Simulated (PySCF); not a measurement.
A PySCF script (with the pyscf-properties extension) for the NMR shieldings of `FC/C(F)=C1/C=[CH][GeH2][O]1`, C5H6F2GeO, on a GFN2-xTB geometry:

```python
import basis_set_exchange as bse
import numpy as np
from pyscf import gto, dft
from pyscf.prop import nmr

atoms = """
F     3.048607    0.540379   -0.826169
C     2.503562    0.302896    0.420590
C     1.341179   -0.627275    0.332838
F     1.636374   -1.938865    0.527819
C     0.071860   -0.276347    0.069499
C    -1.028951   -1.222496   -0.037856
C    -2.227434   -0.693632   -0.307260
Ge   -2.012684    1.237737   -0.453327
O    -0.245592    1.024980   -0.100425
H     3.300412   -0.129696    1.032713
H     2.181904    1.274355    0.807397
H    -0.820460   -2.272182    0.095866
H    -3.124330   -1.276035   -0.418942
H    -2.538289    2.145781    0.629666
H    -2.090573    1.918389   -1.794320
"""
names = dict.fromkeys(["F", "C", "Ge", "O", "H"], "pcSseg-1")
basis = {el: gto.basis.parse(bse.get_basis(n, elements=[el], fmt="nwchem")) for el, n in names.items()}
mol = gto.M(atom=atoms, basis=basis, charge=0, verbose=0)
mf = dft.RKS(mol, xc="PBE0")
mf.grids.level = 2
mf.grids.alignment = dft.numint.BLKSIZE   # the property module wants whole blocks of grid points
mf.conv_tol = 1e-9
mf.kernel()

calc = nmr.RKS(mf)   # GIAO
C = mf.mo_coeff
Co = C[:, mf.mo_occ > 0]
resp = mf.gen_response(singlet=True, hermi=2)
def vind(x):   # induced exchange potential for any number of trial vectors
    d = np.einsum("pi,xij,qj->xpq", C, 2 * x.reshape(-1, C.shape[1], Co.shape[1]), Co, optimize=True)
    return np.einsum("xpq,pi,qj->xij", resp(d - d.transpose(0, 2, 1)), C, Co, optimize=True).ravel()
mo1, _ = nmr.rhf.solve_mo1(calc, with_cphf=vind)
sigma = calc.kernel(mo1)
for i, s in enumerate(sigma):   # ppm
    w = np.linalg.eigvalsh((s + s.T) / 2)
    print("%2d %-2s iso %8.1f  s11 %8.1f  s22 %8.1f  s33 %8.1f" % (i, mol.atom_pure_symbol(i), w.mean(), *w))
```

Q: What are the results?

A: 
```
 0 F  iso    407.2  s11    357.5  s22    405.4  s33    458.9
 1 C  iso    106.0  s11     74.7  s22     89.5  s33    153.6
 2 C  iso     28.8  s11    -31.9  s22     45.4  s33     72.9
 3 F  iso    327.3  s11    303.0  s22    321.1  s33    357.8
 4 C  iso     28.3  s11    -41.9  s22     38.6  s33     88.2
 5 C  iso     37.9  s11    -80.8  s22     39.8  s33    154.9
 6 C  iso     59.0  s11    -38.0  s22     54.8  s33    160.2
 7 Ge iso   1289.1  s11   1134.5  s22   1251.7  s33   1481.0
 8 O  iso    251.3  s11    154.3  s22    281.3  s33    318.3
 9 H  iso     26.4  s11     22.6  s22     26.5  s33     30.3
10 H  iso     25.8  s11     22.8  s22     26.2  s33     28.3
11 H  iso     23.8  s11     21.5  s22     22.2  s33     27.8
12 H  iso     25.4  s11     23.8  s22     25.9  s33     26.4
13 H  iso     25.7  s11     18.9  s22     20.9  s33     37.3
14 H  iso     25.7  s11     18.9  s22     20.9  s33     37.2
```

These numbers come from an equivalent density-fitted implementation of the same equations, which agrees with the script to about 0.01 ppm for H and up to a few tenths of a ppm for heavy atoms, so last digits may differ.

Relativistic effects, spin–orbit coupling among them, are left out; they matter for Ge and for the light atoms bonded to it.

Size and cost of the density-fitted run: 207 basis functions, 85 s wall time on 1 thread of an Arm Neoverse N1, shared host; peak memory 0.9 GiB.
